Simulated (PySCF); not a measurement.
PySCF input (M06-2X/def2-TZVPD):

```python
from pyscf import gto, scf, dft

mol = gto.M(
    atom='''
    C     1.58093010    0.04953942   -0.02995235
    C     0.13464178    0.21458987    0.11555594
    C    -1.00848071    0.68539638    0.42164528
    C    -1.20181285   -0.59983899   -0.29285054
    H     1.92310216   -0.86717315    0.45622775
    H     1.86685404   -0.00290909   -1.08319088
    H     2.09874659    0.89600882    0.42635425
    H    -1.43097948   -1.51079291    0.25645335
    H    -1.48939321   -0.61325378   -1.34223451
    ''',
    basis='def2-tzvpd',
    charge=0,
    spin=1,
    verbose=4,
)

mf = dft.UKS(mol, xc='m062x').density_fit(auxbasis='def2-universal-jkfit')
mf.grids.level = 4
mf.conv_tol = 1e-9
mf.max_cycle = 100
mf.max_memory = 1500
mf.kernel()
if not mf.converged:
    mf = mf.newton()
    mf.kernel(mf.make_rdm1())
for _ in range(2):
    mo, _, stable, _ = mf.stability(return_status=True)
    if stable:
        break
    mf.kernel(mf.make_rdm1(mo, mf.mo_occ))
mf.analyze()
```

Output:

```
PySCF version 2.14.0

[INPUT] verbose = 4
[INPUT] num. atoms = 9
[INPUT] num. electrons = 29
[INPUT] charge = 0
[INPUT] spin (= nelec alpha-beta = 2S) = 1
[INPUT] symmetry False subgroup None
[INPUT] Mole.unit = angstrom
[INPUT] Symbol           X                Y                Z      unit          X                Y                Z       unit  Magmom
[INPUT]  1 C      1.580930100000   0.049539420000  -0.029952350000 AA    2.987524911081   0.093615936170  -0.056601738287 Bohr   0.0
[INPUT]  2 C      0.134641780000   0.214589870000   0.115555940000 AA    0.254436089124   0.405516083406   0.218369078667 Bohr   0.0
[INPUT]  3 C     -1.008480710000   0.685396380000   0.421645280000 AA   -1.905752343807   1.295211444968   0.796794100916 Bohr   0.0
[INPUT]  4 C     -1.201812850000  -0.599838990000  -0.292850540000 AA   -2.271097139483  -1.133531409936  -0.553407316031 Bohr   0.0
[INPUT]  5 H      1.923102160000  -0.867173150000   0.456227750000 AA    3.634136391959  -1.638719756076   0.862145497927 Bohr   0.0
[INPUT]  6 H      1.866854040000  -0.002909090000  -1.083190880000 AA    3.527842850138  -0.005497383372  -2.046934103827 Bohr   0.0
[INPUT]  7 H      2.098746590000   0.896008820000   0.426354250000 AA    3.966056259965   1.693211274995   0.805692764544 Bohr   0.0
[INPUT]  8 H     -1.430979480000  -1.510792910000   0.256453350000 AA   -2.704159307073  -2.854984830835   0.484626595227 Bohr   0.0
[INPUT]  9 H     -1.489393210000  -0.613253780000  -1.342234510000 AA   -2.814545258687  -1.158881689054  -2.536455618840 Bohr   0.0

nuclear repulsion = 100.545120534698
number of shells = 77
number of NR pGTOs = 263
number of NR cGTOs = 193
basis = def2-tzvpd
ecp = {}

******** <class 'pyscf.df.df_jk.DFUKS'> ********
method = DFUKS
initial guess = minao
damping factor = 0
level_shift factor = 0
DIIS = <class 'pyscf.scf.diis.CDIIS'>
diis_start_cycle = 1
diis_space = 8
diis_damp = 0
SCF conv_tol = 1e-09
SCF conv_tol_grad = None
SCF max_cycles = 100
direct_scf = False
number electrons alpha = 15  beta = 14
XC library pyscf.dft.libxc version 7.1.2
    S. Lehtola, C. Steigemann, M. J. T. Oliveira, and M. A. L. Marques,  SoftwareX 7, 1–5 (2018)
XC functionals = m062x
    Y. Zhao and D. G. Truhlar,  Theor. Chem. Acc. 120, 215 (2008)
    Y. Zhao and D. G. Truhlar,  Theor. Chem. Acc. 120, 215 (2008)
radial grids:
    Treutler-Ahlrichs [JCP 102, 346 (1995); DOI:10.1063/1.469408] (M4) radial grids

becke partition: Becke, JCP 88, 2547 (1988); DOI:10.1063/1.454033
pruning grids: <function nwchem_prune>
grids dens level: 4
symmetrized grids: False
atomic radii adjust function: <function treutler_atomic_radii_adjust>
small_rho_cutoff = 0
Set gradient conv threshold to 3.16228e-05
tot grids = 192976
******** <class 'pyscf.df.df.DF'> ********
auxbasis = def2-universal-jkfit
init E= -155.902484277696
[...]
  beta  nocc = 14  HOMO = -0.304709503444339  LUMO = -0.0711545821498021
  HOMO = -0.277422066206  LUMO = -0.0711545821498  gap/eV = 5.61282
Extra cycle  E= -155.244888850437  delta_E= -2.07e-11  |g|= 8.79e-06  |ddm|= 4.33e-05
converged SCF energy = -155.244888850437  <S^2> = 0.75704143  2S+1 = 2.0070291
uhf_internal: lowest eigs of H = [0.14461842 0.23191477 0.30974766]
<class 'pyscf.df.df_jk.DFUKS'> wavefunction is stable in the internal stability analysis
**** SCF Summaries ****
Total Energy =                        -155.244888850436951
Nuclear Repulsion Energy =             100.545120534698469
One-electron Energy =                 -405.979910398308448
Two-electron Energy =                  150.189901013173028
Two-electron Coulomb Energy =          173.603625122369181
DFT Exchange-Correlation Energy =      -23.413724109196146
HOMO-LUMO gap [eV] =                     5.612824132032721
**** MO energy ****
                             alpha | beta                alpha | beta
MO #1   energy= -10.5735799210207  | -10.5710026693412  occ= 1 | 1
MO #2   energy= -10.5687221171044  | -10.5680563479164  occ= 1 | 1
MO #3   energy= -10.5603411931351  | -10.5603088569026  occ= 1 | 1
MO #4   energy= -10.5581512569062  | -10.5507780363727  occ= 1 | 1
MO #5   energy= -0.977127352104837 | -0.964391432407545 occ= 1 | 1
MO #6   energy= -0.843796367923069 | -0.840887372941552 occ= 1 | 1
MO #7   energy= -0.695024043996128 | -0.680917093046016 occ= 1 | 1
MO #8   energy= -0.571095512855639 | -0.56157240385377  occ= 1 | 1
MO #9   energy= -0.533133790604469 | -0.527424066064751 occ= 1 | 1
MO #10  energy= -0.518377131704062 | -0.511634149539227 occ= 1 | 1
MO #11  energy= -0.490314203523102 | -0.487871827810571 occ= 1 | 1
MO #12  energy= -0.450889191044361 | -0.414797460384051 occ= 1 | 1
MO #13  energy= -0.425302334588512 | -0.390596064687539 occ= 1 | 1
MO #14  energy= -0.314913490725807 | -0.304709503444339 occ= 1 | 1
MO #15  energy= -0.277422066206196 | -0.0711545821498021 occ= 1 | 0
MO #16  energy= 0.0158871370194404 | 0.0164207092053095 occ= 0 | 0
MO #17  energy= 0.0412150280968046 | 0.0396886108013873 occ= 0 | 0
MO #18  energy= 0.0557686018162128 | 0.0608997156510686 occ= 0 | 0
MO #19  energy= 0.0607503594824181 | 0.0650548036090877 occ= 0 | 0
MO #20  energy= 0.0697217155846327 | 0.0667150424789953 occ= 0 | 0
MO #21  energy= 0.0869055397905568 | 0.0850725891085458 occ= 0 | 0
MO #22  energy= 0.0954571825825957 | 0.0937958694083961 occ= 0 | 0
MO #23  energy= 0.106567547426821  | 0.106157611533545  occ= 0 | 0
MO #24  energy= 0.122266666231635  | 0.115155787639884  occ= 0 | 0
MO #25  energy= 0.13337437973772   | 0.131775739529678  occ= 0 | 0
MO #26  energy= 0.147931492095852  | 0.146328417751867  occ= 0 | 0
MO #27  energy= 0.157731881273409  | 0.153203097793833  occ= 0 | 0
MO #28  energy= 0.166801053710069  | 0.166918853614522  occ= 0 | 0
MO #29  energy= 0.187156487265004  | 0.181063099912086  occ= 0 | 0
MO #30  energy= 0.187966521642028  | 0.188261778036863  occ= 0 | 0
MO #31  energy= 0.197884081554488  | 0.192312511367709  occ= 0 | 0
MO #32  energy= 0.213518137544421  | 0.211304082717668  occ= 0 | 0
MO #33  energy= 0.223908774160322  | 0.22269775331337   occ= 0 | 0
MO #34  energy= 0.241511931424629  | 0.226910227197494  occ= 0 | 0
MO #35  energy= 0.244371947706391  | 0.236799777716853  occ= 0 | 0
MO #36  energy= 0.253749716619899  | 0.249658481322569  occ= 0 | 0
MO #37  energy= 0.263518785835572  | 0.259416824259284  occ= 0 | 0
MO #38  energy= 0.275421676963933  | 0.275127167529791  occ= 0 | 0
MO #39  energy= 0.279268457777202  | 0.27517687433787   occ= 0 | 0
MO #40  energy= 0.284036116318784  | 0.281219358432088  occ= 0 | 0
MO #41  energy= 0.288759258879318  | 0.287188731801369  occ= 0 | 0
MO #42  energy= 0.295589616917589  | 0.291338628288134  occ= 0 | 0
MO #43  energy= 0.299979527224789  | 0.299101992972118  occ= 0 | 0
MO #44  energy= 0.302462045281469  | 0.29931429145155   occ= 0 | 0
MO #45  energy= 0.316130008519999  | 0.311657285019763  occ= 0 | 0
MO #46  energy= 0.328759139808757  | 0.328875704365369  occ= 0 | 0
MO #47  energy= 0.330116820507685  | 0.329292632086574  occ= 0 | 0
MO #48  energy= 0.3391410974012    | 0.33927235673574   occ= 0 | 0
MO #49  energy= 0.35189500073446   | 0.353449367599227  occ= 0 | 0
MO #50  energy= 0.381034504575328  | 0.363254786663955  occ= 0 | 0
MO #51  energy= 0.39216469963767   | 0.379824871889123  occ= 0 | 0
MO #52  energy= 0.393674012713659  | 0.386660150885551  occ= 0 | 0
MO #53  energy= 0.399753380333266  | 0.397065947887755  occ= 0 | 0
MO #54  energy= 0.404684158980017  | 0.401005345603088  occ= 0 | 0
MO #55  energy= 0.416882090939415  | 0.408114066094246  occ= 0 | 0
MO #56  energy= 0.421347174707226  | 0.413399547630073  occ= 0 | 0
MO #57  energy= 0.427876987381863  | 0.422515722551331  occ= 0 | 0
MO #58  energy= 0.444460674088765  | 0.437954240740749  occ= 0 | 0
MO #59  energy= 0.448153672985783  | 0.446371036391392  occ= 0 | 0
MO #60  energy= 0.467517370655947  | 0.462648146062011  occ= 0 | 0
MO #61  energy= 0.480952621920192  | 0.475678564144629  occ= 0 | 0
MO #62  energy= 0.48972086842898   | 0.48954327949418   occ= 0 | 0
MO #63  energy= 0.505569403897146  | 0.500767726391212  occ= 0 | 0
MO #64  energy= 0.513762101192215  | 0.503307968546448  occ= 0 | 0
MO #65  energy= 0.52511760253659   | 0.525802429094531  occ= 0 | 0
MO #66  energy= 0.541193439285556  | 0.530986988143258  occ= 0 | 0
MO #67  energy= 0.541459912588294  | 0.534860190249048  occ= 0 | 0
MO #68  energy= 0.59394194679446   | 0.59081718084248   occ= 0 | 0
MO #69  energy= 0.605180923193411  | 0.603550117671754  occ= 0 | 0
MO #70  energy= 0.611190194950362  | 0.607018795996481  occ= 0 | 0
MO #71  energy= 0.628184223196461  | 0.622242557844467  occ= 0 | 0
MO #72  energy= 0.633930849376091  | 0.636543999853041  occ= 0 | 0
MO #73  energy= 0.646376606758236  | 0.643635943259658  occ= 0 | 0
MO #74  energy= 0.654027832791743  | 0.652439603483696  occ= 0 | 0
MO #75  energy= 0.669022382458533  | 0.665002838041844  occ= 0 | 0
MO #76  energy= 0.708527956432017  | 0.705515543707567  occ= 0 | 0
MO #77  energy= 0.720462724750522  | 0.721523890782934  occ= 0 | 0
MO #78  energy= 0.732624487005727  | 0.726206788765711  occ= 0 | 0
MO #79  energy= 0.736075240447267  | 0.736997001870888  occ= 0 | 0
MO #80  energy= 0.74487604749051   | 0.744918915011628  occ= 0 | 0
MO #81  energy= 0.7513656712832    | 0.750938744730414  occ= 0 | 0
MO #82  energy= 0.761328404692225  | 0.760150309494388  occ= 0 | 0
MO #83  energy= 0.809710314345818  | 0.800685730671773  occ= 0 | 0
MO #84  energy= 0.850584343953289  | 0.849616184945948  occ= 0 | 0
MO #85  energy= 0.868834962666381  | 0.865430835439233  occ= 0 | 0
MO #86  energy= 0.924415494349482  | 0.921265269950052  occ= 0 | 0
MO #87  energy= 0.951609824811289  | 0.9541374976668    occ= 0 | 0
MO #88  energy= 0.977944289847755  | 0.977236308292407  occ= 0 | 0
MO #89  energy= 0.987882347365366  | 0.988927079123383  occ= 0 | 0
MO #90  energy= 1.01954165168876   | 1.02260465993733   occ= 0 | 0
MO #91  energy= 1.08622545131949   | 1.08943301437606   occ= 0 | 0
MO #92  energy= 1.10007361872088   | 1.1025216609809    occ= 0 | 0
MO #93  energy= 1.10605860299115   | 1.10850072269966   occ= 0 | 0
MO #94  energy= 1.18447604959301   | 1.18642967666594   occ= 0 | 0
MO #95  energy= 1.20282107546089   | 1.20379746339      occ= 0 | 0
MO #96  energy= 1.22457825362117   | 1.22373150411494   occ= 0 | 0
MO #97  energy= 1.24240226968558   | 1.24659255527572   occ= 0 | 0
MO #98  energy= 1.26180753775748   | 1.26146795966077   occ= 0 | 0
MO #99  energy= 1.31870997326741   | 1.31632283896189   occ= 0 | 0
MO #100 energy= 1.35935506515878   | 1.36052263479213   occ= 0 | 0
MO #101 energy= 1.38692318183357   | 1.38860258712378   occ= 0 | 0
MO #102 energy= 1.40936294848863   | 1.4031321348499    occ= 0 | 0
MO #103 energy= 1.49497093055842   | 1.4951143690113    occ= 0 | 0
MO #104 energy= 1.52333953302191   | 1.52308534521584   occ= 0 | 0
[...]
```

It need not be the lowest isomer of its formula.
